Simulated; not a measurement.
Reactions of `CBCC`.

Calculated with an electronic-structure code (gas phase, PBE0-D4/def2-TZVP geometries, no zero-point term in ΔE). CBS: MP2 limit from def2 TZ/QZ plus the TZ coupled-cluster correction, frozen cores. This one scheme is used for every species. Functionals use def2-TZVPP. Open shells (•) are unrestricted, without spin–orbit coupling. One conformer a species, not always the lowest. Close contacts that the SMILES don't draw, and that count in the energies: H···Al 1.95 Å in `CB[NH][AlH2]`; S···B 2.15 Å in `CBCS`.

| reaction | ωB97X-V (kJ/mol) | CCSD/CBS(def2) (kJ/mol) | CCSD(T)/CBS(def2) (kJ/mol) |
| --- | --- | --- | --- |
| `CBCC` + `OB(O)Cl` → `COB(O)Cl` + `CBC` | 40 | 45 | 45 |
| `CBCC` + NH₃ → `CBCN` + CH₄ | 28 | 32 | 33 |
| `CBCC` + `[NH2][AlH2]` → `CB[NH][AlH2]` + `CC` | -116 | -116 | -119 |
| `CBCC` + CH₃NH₂ → `CCBNC` + CH₄ | -150 | -150 | -153 |
| `CBCC` + `OCO` → `CBOCO` + `CC` | -143 | -142 | -142 |
| `CBCC` + `[SiH3]S` → `CBS[SiH3]` + `CC` | -91 | -91 | -94 |
| `CBCC` + `NCF` → `CCNCF` + `BC` | 66 | 68 | 68 |
| `CBCC` + H₂S → `CBCS` + CH₄ | -16 | -13 | -20 |
| `CBCC` + H–F → `CBF` + `CC` | -156 | -150 | -148 |
| `CBCC` + `[SiH3]`• → `C[B]CC`• + SiH₄ | 51 | 52 | 52 |

Largest T1 diagnostic: 0.015, for `[SiH3]`•.

Wall-clock times of runs on species here (2 to 15 atoms): PBE0-D4/def2-TZVPP single point (26 runs), 0.15 to 10 s each; PBE0-D4/def2-TZVP vibrational analysis (23 runs), 1.2 s to 4.9 min each. They ran on 2 to 4 threads of various AMD EPYC and Arm Neoverse processors (where recorded). Some hosts were shared with other jobs. The program was a development build.
